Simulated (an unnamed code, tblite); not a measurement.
Spin states of RuCO tetraethynylporphyrin (C₂₉H₁₂N₄ORu), formally d⁶, each relaxed with PBE-D4/def2-SVP in the unnamed code. Electronic energies in the gas phase.

In the def2 sets Ru takes a core potential; there is no spin–orbit coupling. The xTB rows come from tblite. Single mean-field runs in def2-SVP are fitted with def2-universal-jkfit. HOMO above LUMO, or a gap near zero within one spin, warns that the state may not be the lowest or that an electron is smeared out.

Singlet geometry (C4v within 0.1 Å):

```xyz
47

C    -3.7306    4.5907    1.5938
C    -2.9821    3.6765    1.2652
C    -2.1098    2.6128    0.8810
C    -0.7386    2.7424    1.2101
C    -0.1660    3.8831    1.8860
C     1.1771    3.6364    2.0133
C     1.4240    2.3452    1.4153
N     0.2461    1.8173    0.9244
C     2.6969    1.7296    1.3375
C     3.8025    2.4299    1.9098
C     4.7517    3.0319    2.4003
C     2.9625    0.4822    0.7222
C     4.2740   -0.1136    0.6186
C     4.1180   -1.3050   -0.0430
C     2.7114   -1.4357   -0.3433
N     2.0225   -0.3339    0.1243
C     2.1390   -2.5325   -1.0321
C     3.0148   -3.5867   -1.4343
C     3.7672   -4.4912   -1.7805
C     0.7693   -2.6578   -1.3693
C     0.2089   -3.7649   -2.1084
C    -1.1337   -3.5169   -2.2382
C    -1.3926   -2.2587   -1.5780
N    -0.2200   -1.7453   -1.0599
C    -2.6666   -1.6461   -1.4947
C    -3.7680   -2.3347   -2.0889
C    -4.7134   -2.9253   -2.6002
C    -2.9314   -0.3963   -0.8840
C    -4.2311    0.2320   -0.8412
C    -4.0755    1.4220   -0.1773
C    -2.6809    1.5198    0.1849
N    -1.9965    0.4057   -0.2595
H    -4.3907    5.3959    1.8848
H    -0.7342    4.7612    2.2094
H     1.9493    4.2685    2.4637
H     5.5881    3.5622    2.8336
H     5.1931    0.3406    1.0026
H     4.8815   -2.0395   -0.3190
H     4.4302   -5.2890   -2.0846
H     0.7869   -4.6160   -2.4828
H    -1.8955   -4.1205   -2.7422
H    -5.5468   -3.4467   -3.0497
H    -5.1400   -0.1942   -1.2779
H    -4.8292    2.1833    0.0485
Ru   -0.0163   -0.0449    0.0843
C    -0.3144   -0.8655    1.6277
O    -0.5113   -1.4081    2.6479
```

Triplet geometry (C2v within 0.1 Å):

Cartesian coordinates in Å:
```
C 1.2129 -5.5678 -2.1947
C 1.0302 -4.4276 -1.7646
C 0.8143 -3.1222 -1.2703
C 0.4223 -2.1108 -2.2106
C 0.3738 -2.2942 -3.6358
C 0.0419 -1.0713 -4.1837
C -0.1380 -0.1613 -3.0901
N 0.1153 -0.8140 -1.8887
C -0.5804 1.1810 -3.2099
C -0.7894 1.6767 -4.5304
C -0.9633 2.1053 -5.6671
C -0.8773 2.0617 -2.1386
C -1.4369 3.3744 -2.2807
C -1.6698 3.8499 -1.0058
C -1.2218 2.8318 -0.0949
N -0.7387 1.7532 -0.7898
C -1.2100 2.9631 1.3345
C -1.8111 4.1135 1.8914
C -2.3404 5.1144 2.3778
C -0.5362 2.0650 2.2291
C -0.3038 2.3223 3.6244
C 0.4468 1.2679 4.1044
C 0.6411 0.3636 3.0084
N 0.0439 0.8781 1.8629
C 1.2801 -0.8996 3.0963
C 1.8338 -1.2567 4.3608
C 2.3157 -1.5615 5.4475
C 1.3805 -1.8594 2.0569
C 1.9257 -3.1779 2.2014
C 1.7398 -3.8217 0.9945
C 1.1080 -2.8775 0.1134
N 0.8979 -1.6892 0.7640
H 1.3673 -6.5694 -2.5708
H 0.5898 -3.2361 -4.1500
H -0.0790 -0.8090 -5.2397
H -1.1168 2.4829 -6.6687
H -1.6345 3.8678 -3.2378
H -2.0882 4.8153 -0.7036
H -2.8103 5.9891 2.8050
H -0.6533 3.2106 4.1603
H 0.8305 1.1112 5.1177
H 2.7403 -1.8301 6.4051
H 2.3861 -3.5656 3.1158
H 2.0248 -4.8408 0.7140
Ru -0.0812 -0.0327 0.0132
C -1.7037 -0.6851 0.2766
O -2.7789 -1.1174 0.4512
```

Run but left out: HF/STO-3G (singlet: restricted singlet, unstable in another Hartree–Fock run and untested here).

Only these spin states were relaxed. A quintet, which d6 allows, wasn't run and may lie lower.

```tsv
level	triplet − singlet (kJ/mol)	lowest of these	remarks
GFN1-xTB	147.0	singlet	–
GFN2-xTB	139.6	singlet	–
PBE-D4/def2-SVP	149.1	singlet	gap within one spin near zero (triplet), restricted SCF unstable in HF (singlet)
revPBE-D4/def2-SVP	148.2	singlet	gap within one spin near zero (triplet), restricted SCF unstable in HF (singlet)
r2SCAN-D4/def2-SVP	147.5	singlet	restricted SCF unstable in HF (singlet)
B97M-V/def2-SVP	156.3	singlet	restricted SCF unstable in HF (singlet)
PBE0-D4/def2-SVP	161.4	singlet	restricted SCF unstable in HF (singlet)
ωB97M-V/def2-SVP	164.9	singlet	restricted SCF unstable in HF (singlet)
```

| state | donor atoms | mean metal–ligand distance (Å) | range (Å) | Mulliken spin on the metal (PBE0) |
| --- | --- | --- | --- | --- |
| singlet | 5 | 2.002 | 1.77–2.06 | 0 |
| triplet | 5 | 2.006 | 1.77–2.07 | 0.04 |

⟨S²⟩ at PBE0-D4/def2-SVP: singlet 0.00 (pure 0.00), triplet 2.05 (pure 2.00). The unpaired electrons of the triplet sit mostly on the ligands.

Change of the triplet − singlet gap on mixing in exact exchange, in kJ/mol: PBE to PBE0 (25 % exact exchange) 12.3.

The xTB methods have no spin-polarisation term.

Time and hardware: 18 timed runs behind this (inputs of 47 atoms), on 1 to 2 threads of AMD EPYC 7R13, plus one NVIDIA H100 GPU for 14 of the runs. Among them: PBE0-D4/def2-SVP single point in the unnamed code (2 runs), 12 to 18 s each on one NVIDIA H100 GPU, with 2 threads; PBE-D4/def2-SVP single point in the unnamed code (2 runs), 13 to 24 s each on one NVIDIA H100 GPU, with 2 threads; r2SCAN-D4/def2-SVP single point in the unnamed code (2 runs), 14 to 29 s each on one NVIDIA H100 GPU, with 2 threads; wB97M-V/def2-SVP single point in the unnamed code (2 runs), 15 to 43 s each on one NVIDIA H100 GPU, with 2 threads; PBE-D4/def2-SVP relaxation in the unnamed code (2 runs), 58 s to 2.2 min each on one NVIDIA H100 GPU, with 2 threads. The times give a sense of scale, and aren't a controlled comparison. The hosts and some GPUs were shared, and the unnamed code was a development build.
